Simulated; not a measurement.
# Nudged elastic band run: BClF$_{2}$H$_{3}$N

input.yaml

```yaml
crystal:
  periodic: [false, false, false]
  atoms:
    - { symbol: B, position_ang: [0.005832, -0.171963, 0.258298] }
    - { symbol: Cl, position_ang: [0.20796, 0.793115, 1.833988] }
    - { symbol: F, position_ang: [1.063511, -0.049895, -0.608449] }
    - { symbol: F, position_ang: [-1.231478, -0.037883, -0.321283] }
    - { symbol: "N", position_ang: [0.061783, -1.762573, 0.776467] }
    - { symbol: H, position_ang: [-0.058994, -2.415544, -0.014328] }
    - { symbol: H, position_ang: [0.966853, -1.952031, 1.23186] }
    - { symbol: H, position_ang: [-0.683569, -1.932027, 1.467947] }
basis:
  gaussian: { orbitals: def2-SVP }
hamiltonian:
  xc: pbe
neb:
  order_check: false
  images: 5
  f_tol: 0.05
  max_iterations: 60
  final_atoms:
    - { symbol: B, position_ang: [0.08518845, -0.61364463, -0.43414486] }
    - { symbol: Cl, position_ang: [-0.37283425, 0.16157288, 3.04439915] }
    - { symbol: F, position_ang: [1.16485128, 0.11036296, -0.73443287] }
    - { symbol: F, position_ang: [-1.0917503, -0.25509723, -0.95016662] }
    - { symbol: "N", position_ang: [0.18215449, -1.7296109, 0.4424583] }
    - { symbol: H, position_ang: [-0.58844213, -2.39582337, 0.5204268] }
    - { symbol: H, position_ang: [1.09428853, -2.12300391, 0.68121205] }
    - { symbol: H, position_ang: [-0.14155806, -0.68355681, 2.05474805] }
  initial_path:
    images:
      - { positions_ang: [[0.005832, -0.171963, 0.258298], [0.20796, 0.793115, 1.833988], [1.063511, -0.049895, -0.608449], [-1.231478, -0.037883, -0.321283], [0.061783, -1.762573, 0.776467], [-0.058994, -2.415544, -0.014328], [0.966853, -1.952031, 1.23186], [-0.683569, -1.932027, 1.467947]] }
      - { positions_ang: [[-0.01528557, -0.11920144, 0.16722402], [0.13546984, 0.53755788, 1.9540554], [1.06556154, -0.02373798, -0.63911695], [-1.22544527, -0.05188765, -0.43047729], [0.07993746, -1.75873411, 0.7164406], [-0.16485522, -2.45778947, 0.02106673], [0.88081878, -1.95313966, 1.30502931], [-0.42430357, -1.70186856, 1.53027818]] }
      - { positions_ang: [[-0.03640313, -0.06643988, 0.07615005], [0.06297968, 0.28200075, 2.0741228], [1.06761209, 0.00241905, -0.66978491], [-1.21941255, -0.06589231, -0.53967159], [0.09809193, -1.75489522, 0.65641421], [-0.27071645, -2.50003494, 0.05646145], [0.79478457, -1.95424833, 1.37819863], [-0.16503813, -1.47171012, 1.59260937]] }
      - { positions_ang: [[-0.0575207, -0.01367833, -0.01492393], [-0.00951048, 0.02644363, 2.1941902], [1.06966263, 0.02857607, -0.70045286], [-1.21337982, -0.07989696, -0.64886588], [0.11624639, -1.75105633, 0.59638781], [-0.37657767, -2.54228041, 0.09185618], [0.70875035, -1.95535699, 1.45136794], [0.0942273, -1.24155168, 1.65494055]] }
      - { positions_ang: [[-0.00995099, -0.21366709, -0.15466424], [-0.1306184, 0.07148671, 2.47759318], [1.10139218, 0.05583837, -0.71177953], [-1.17283665, -0.13829705, -0.74929946], [0.13821576, -1.74390786, 0.54507797], [-0.44719916, -2.49346139, 0.23471305], [0.83726308, -2.0112393, 1.19464931], [0.01563218, -1.05555339, 1.78820972]] }
      - { positions_ang: [[0.03761873, -0.41365586, -0.29440455], [-0.25172633, 0.1165298, 2.76099617], [1.13312173, 0.08310067, -0.7231062], [-1.13229348, -0.19669714, -0.84973304], [0.16018512, -1.73675938, 0.49376814], [-0.51782065, -2.44464238, 0.37756993], [0.9657758, -2.06712161, 0.93793068], [-0.06296294, -0.8695551, 1.92147888]] }
      - { positions_ang: [[0.08518845, -0.61364463, -0.43414486], [-0.37283425, 0.16157288, 3.04439915], [1.16485128, 0.11036296, -0.73443287], [-1.0917503, -0.25509723, -0.95016662], [0.18215449, -1.7296109, 0.4424583], [-0.58844213, -2.39582337, 0.5204268], [1.09428853, -2.12300391, 0.68121205], [-0.14155806, -0.68355681, 2.05474805]] }
```

Command:

```bash
$ dft run input.yaml --threads 2 --pin off --max-ram 3072MiB --backend cpu --events-out ev --progress --plain --runs-dir out
```

Output, in part (warnings, iteration lines, the closing report on the highest movable image, with atoms numbered from 0):

```
NEB end point (image 0): max|allowed force component| = 2.317e-2 eV/Å (the criterion of neb.relax_end_points is 1.000e-2)
NEB end point (image 6): max|allowed force component| = 2.720e-2 eV/Å (the criterion of neb.relax_end_points is 1.000e-2)
NEB iter   1: max|band force component| = 6.116e0 eV/Å  barrier→ = 5.3103 eV  barrier← = 4.7308 eV  Δτ_max = 0.2000 Å  (190 SCF iters)
NEB iter   2: max|band force component| = 3.008e0 eV/Å  barrier→ = 2.3332 eV  barrier← = 1.7537 eV  Δτ_max = 0.2000 Å  (166 SCF iters)
NEB iter   3: max|band force component| = 4.514e0 eV/Å  barrier→ = 1.4092 eV  barrier← = 0.8297 eV  Δτ_max = 0.1019 Å  (158 SCF iters)
NEB iter   4: max|band force component| = 1.101e0 eV/Å  barrier→ = 1.1442 eV  barrier← = 0.5647 eV  Δτ_max = 0.1489 Å  (150 SCF iters)
NEB iter   5: max|band force component| = 7.257e-1 eV/Å  barrier→ = 1.0110 eV  barrier← = 0.4314 eV  Δτ_max = 0.1629 Å  (139 SCF iters)
NEB iter   6: max|band force component| = 6.948e-1 eV/Å  barrier→ = 0.8781 eV  barrier← = 0.2985 eV  Δτ_max = 0.1965 Å  (134 SCF iters)
NEB iter   7: max|band force component| = 6.426e-1 eV/Å  barrier→ = 0.9017 eV  barrier← = 0.3222 eV  Δτ_max = 0.0962 Å  (144 SCF iters)
NEB iter   8: max|band force component| = 6.099e-1 eV/Å  barrier→ = 0.9611 eV  barrier← = 0.3816 eV  Δτ_max = 0.1957 Å  (138 SCF iters)
NEB iter   9: max|band force component| = 7.265e-1 eV/Å  barrier→ = 1.1217 eV  barrier← = 0.5421 eV  Δτ_max = 0.1005 Å  (148 SCF iters)
NEB iter  10: max|band force component| = 4.994e-1 eV/Å  barrier→ = 1.0193 eV  barrier← = 0.4398 eV  CI = image 4  Δτ_max = 0.0999 Å  (138 SCF iters)
NEB iter  11: max|band force component| = 4.367e-1 eV/Å  barrier→ = 1.0172 eV  barrier← = 0.4377 eV  CI = image 4  Δτ_max = 0.0503 Å  (139 SCF iters)
NEB iter  12: max|band force component| = 1.905e-1 eV/Å  barrier→ = 1.0051 eV  barrier← = 0.4255 eV  CI = image 4  Δτ_max = 0.0328 Å  (139 SCF iters)
NEB iter  13: max|band force component| = 9.161e-2 eV/Å  barrier→ = 1.0031 eV  barrier← = 0.4236 eV  CI = image 4  Δτ_max = 0.0134 Å  (137 SCF iters)
NEB iter  14: max|band force component| = 6.155e-2 eV/Å  barrier→ = 1.0020 eV  barrier← = 0.4224 eV  CI = image 4  Δτ_max = 0.0077 Å  (127 SCF iters)
NEB iter  15: max|band force component| = 2.820e-2 eV/Å  barrier→ = 1.0020 eV  barrier← = 0.4224 eV  CI = image 4  Δτ_max = 0.0000 Å  (265 SCF iters)
Total energy: -20152.94765442 eV, -740.6071661414 hartree
Atom 0 at     0.031775    -0.430760    -0.038283 Å, force     0.002064    -0.005873     0.030179 eV/Å
Atom 1 at    -0.319292     0.370363     2.259240 Å, force     0.000842     0.004594    -0.004318 eV/Å
Atom 2 at     1.161639     0.173723    -0.402280 Å, force     0.013967     0.020187    -0.020088 eV/Å
Atom 3 at    -1.119528    -0.144715    -0.643666 Å, force    -0.017502     0.006986    -0.017633 eV/Å
Atom 4 at     0.149642    -1.773328     0.648807 Å, force     0.027007    -0.027263    -0.000804 eV/Å
Atom 5 at    -0.586670    -2.454377     0.428163 Å, force    -0.012531     0.013809     0.005279 eV/Å
Atom 6 at     1.080248    -2.205997     0.608567 Å, force    -0.000613     0.000052     0.000761 eV/Å
Atom 7 at    -0.065917    -1.063710     1.763951 Å, force    -0.013233    -0.012492     0.006624 eV/Å
Dipole moment:     0.164033    -0.983577    -0.236620 e Å
```

It converged. A vibrational analysis at the climbing image gives one clearly imaginary mode, 764i cm⁻¹: a first-order saddle point. The orbitals stay closed-shell, which can raise the energy where a bond breaks towards radicals; this wasn't checked here.

Final band (atoms are numbered from 1 in the order of the input):

| image | path coordinate (Å) | energy (kJ/mol) | B1–Cl2 (Å) | N5–H8 (Å) | Cl2–H8 (Å) |
| --- | --- | --- | --- | --- | --- |
| 0 | 0.00 | 0.0 | 1.86 | 1.03 | 2.89 |
| 1 | 0.58 | 1.0 | 1.86 | 1.03 | 2.71 |
| 2 | 1.16 | 2.5 | 1.86 | 1.03 | 2.60 |
| 3 | 1.73 | 28.0 | 2.00 | 1.06 | 2.01 |
| 4 | 2.31 | 96.7 | 2.46 | 1.34 | 1.54 |
| 5 | 2.95 | 60.6 | 3.08 | 1.86 | 1.33 |
| 6 | 3.59 | 55.9 | 3.59 | 1.95 | 1.32 |

Run time: 110 s on 2 threads of Arm Neoverse V2, with other jobs on the host, peak memory 0.12 GiB.
